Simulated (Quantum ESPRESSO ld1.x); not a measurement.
Species: Np+. Configuration: [Rn] 5f4 6d1 7s1.

All-electron calculation, Dirac Kohn-Sham, PW91, spin-unpolarised, spherical densities, point nucleus; open shells are shared between the two j in proportion to 2j + 1. Program: ld1.x of Quantum ESPRESSO 7.5.

Energy parts (eV):
total: -785906
kinetic: 970536
electron-nucleus: -2035015
Hartree: 291922
exchange-correlation: -13349

Orbitals (lengths in bohr, moments of r in powers of bohr; r(max) is where P^2 peaks; r(90%) holds 90 % of the orbital's charge):
orbital     occ.  eigenvalue (eV)  r(90%)    r(max)  small-component weight
1s1/2          2          -118954  0.0249  0.007950                1.31e-01
2s1/2          2         -22311.9  0.0880   0.04771                3.09e-02
2p1/2          2         -21516.4  0.0762   0.03396                3.10e-02
2p3/2          4         -17473.3  0.0899   0.04303                2.61e-02
3s1/2          2         -5657.22   0.214    0.1348                1.06e-02
3p1/2          2         -5296.91   0.206    0.1247                1.06e-02
3p3/2          4         -4362.61   0.232    0.1427                9.13e-03
3d3/2          4         -3796.88   0.207    0.1096                9.02e-03
3d5/2          6         -3608.60   0.214    0.1144                8.66e-03
4s1/2          2         -1456.18   0.450    0.2998                3.87e-03
4p1/2          2         -1293.57   0.453    0.2957                3.77e-03
4p3/2          4         -1048.63   0.505    0.3305                3.21e-03
4d3/2          4         -791.130   0.512    0.3181                3.00e-03
4d5/2          6         -746.270   0.527    0.3281                2.86e-03
4f5/2          6         -407.709   0.534    0.2784                2.52e-03
4f7/2          8         -395.909   0.542    0.2827                2.47e-03
5s1/2          2         -330.664   0.922    0.6214                1.26e-03
5p1/2          2         -267.095   0.966    0.6389                1.16e-03
5p3/2          4         -208.315    1.08    0.7109                9.67e-04
5d3/2          4         -115.534    1.23    0.7663                7.72e-04
5d5/2          6         -106.793    1.27    0.7898                7.30e-04
6s1/2          2         -55.9149    2.04     1.319                3.07e-04
6p1/2          2         -37.4552    2.31     1.439                2.44e-04
6p3/2          4         -27.8423    2.67     1.635                1.85e-04
5f5/2    1.71429         -10.8704    2.24     1.010                3.28e-04
5f7/2    2.28571          -9.9003    2.33     1.031                3.12e-04
7s1/2          1          -9.4937    5.34     3.267                4.59e-05
6d3/2        0.4          -8.3246    4.34     2.244                7.61e-05
6d5/2        0.6          -7.7052    4.58     2.354                6.82e-05

The highest occupied level is 6d5/2 at -7.705 eV. The density falls to 0.001 e/bohr^3 at r = 4.74 bohr.

Cost: the run behind this needed 1 s on one thread (processor not recorded).
